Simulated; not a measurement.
`FB(S)[CH2][GeH3]` + NH₃ → `NB(F)S` + `[CH3][GeH3]`  (ligand exchange at a B–C bond)

Calculated with an electronic-structure code (gas phase, PBE0-D4/def2-TZVP geometries, no zero-point term in ΔE). CCSD(T)/CBS is the MP2 limit (def2-TZVPP, def2-QZVPP) plus CCSD(T) − MP2 in def2-TZVPP, frozen cores. This one scheme is used for every species. DFT in def2-TZVPP. B3LYP here is the variant with VWN-RPA as its local correlation; programs differ in this. For Ge outer-core shells are correlated without core-valence functions, which leaves a few kJ/mol of doubt a bond. Scalar relativity is left out up to krypton. One conformer a species, not always the lowest.

`FB(S)[CH2][GeH3]`:

```xyz
11

F    -2.104   -0.540   -0.292
B    -1.065    0.232   -0.615
S    -0.771    0.605   -2.361
C    -0.112    0.749    0.488
Ge    1.250   -0.616    0.915
H    -1.796   -0.121   -2.838
H    -0.655    0.943    1.416
H     0.434    1.649    0.197
H     0.566   -1.943    1.281
H     2.165   -0.829   -0.301
H     2.088   -0.129    2.109
```

NH₃:

Z-matrix (Å, degrees):
```
N
H 1 1.013
H 1 1.013 2 107.1
H 1 1.013 2 107.1 3 -114.5
```

`NB(F)S`:

Z-matrix (Å, degrees):
```
N
B 1 1.394
H 1 1.003 2 123.7
H 1 1.005 2 121.5 3 180.0
F 2 1.338 1 119.1 3 -180.0
S 2 1.825 1 121.3 3 0.0
H 6 1.341 2 94.7 1 180.0
```

`[CH3][GeH3]`:

Cartesian coordinates in Å:
```
C 0.675 -0.490 0.614
Ge -0.597 0.434 -0.544
H 0.430 -0.313 1.662
H 0.647 -1.564 0.426
H 1.687 -0.130 0.427
H -2.028 -0.069 -0.279
H -0.257 0.182 -2.024
H -0.557 1.950 -0.284
```

| level | ΔE (kcal/mol) | difference from CCSD(T)/CBS |
| --- | --- | --- |
| PBE-D4 | -20.4 | -0.1 |
| r2SCAN-D4 | -21.5 | -1.2 |
| PBE0-D4 | -21.0 | -0.7 |
| B3LYP-D4 | -21.8 | -1.5 |
| ωB97X-V | -21.6 | -1.3 |
| ωB97M-V | -21.5 | -1.2 |
| B2PLYP | -22.4 | -2.1 |
| PBE | -21.4 | -1.1 |
| r2SCAN | -21.8 | -1.5 |
| PBE0 | -22.0 | -1.7 |
| B3LYP | -23.4 | -3.1 |
| HF/def2-TZVPP | -24.9 | -4.6 |
| MP2/def2-TZVPP | -20.5 | -0.2 |
| SCS-MP2/def2-TZVPP | -21.2 | -0.9 |
| CCSD/def2-TZVPP | -21.3 | -1.0 |
| CCSD(T)/def2-TZVPP | -20.6 | -0.3 |
| HF/def2-QZVPP | -25.0 | -4.7 |
| MP2/def2-QZVPP | -20.3 | 0.0 |
| SCS-MP2/def2-QZVPP | -21.1 | -0.8 |
| HF/CBS(def2) | -25.0 | -4.7 |
| MP2/CBS(def2) | -20.2 | 0.1 |
| CCSD/CBS(def2) | -21.0 | -0.7 |
| CCSD(T)/CBS | -20.3 | 0 |

Largest T1 diagnostic among the species: 0.012.

The D4 term adds +1.6 kcal/mol with B3LYP and +0.9 kcal/mol with PBE0; it sums over pairs of atoms, weighted by their polarisabilities, and B3LYP, whose exchange is more repulsive, gets the larger term. In def2-TZVPP, CCSD(T) changes the Hartree–Fock value by +4.3 kcal/mol (the triples alone add +0.7 kcal/mol) and MP2 changes it by +4.4 kcal/mol.

CCSD(T)/CBS has its own doubt, a few kJ/mol and more with outer-core shells, so smaller differences from it don't rank the levels.

Wall-clock times of runs on species here (4 to 11 atoms): PBE0-D4/def2-TZVPP single point (4 runs), 0.46 to 7 s each on 2 to 4 threads; r2SCAN-D4/def2-TZVPP single point (4 runs), 1.4 to 11 s each on 2 to 4 threads; B97M-V/def2-TZVPP single point (2 runs), 1.2 to 8 s each on 2 threads; CCSD(T)/def2-QZVPP single point (2 runs), 10 to 14 s each on 2 threads, plus one NVIDIA H100 GPU for one of the runs; CCSD(T)/def2-TZVPP single point (4 runs), 1.6 s to 8.9 min each on 2 to 4 threads, plus one NVIDIA H100 GPU for one of the runs; PBE0-D4/def2-TZVP vibrational analysis (2 runs), 7.5 to 84 s each on 2 threads. They ran on AMD EPYC 7R13 or Arm Neoverse N1 (where recorded). Some hosts and some GPUs were shared with other jobs. The program was a development build.
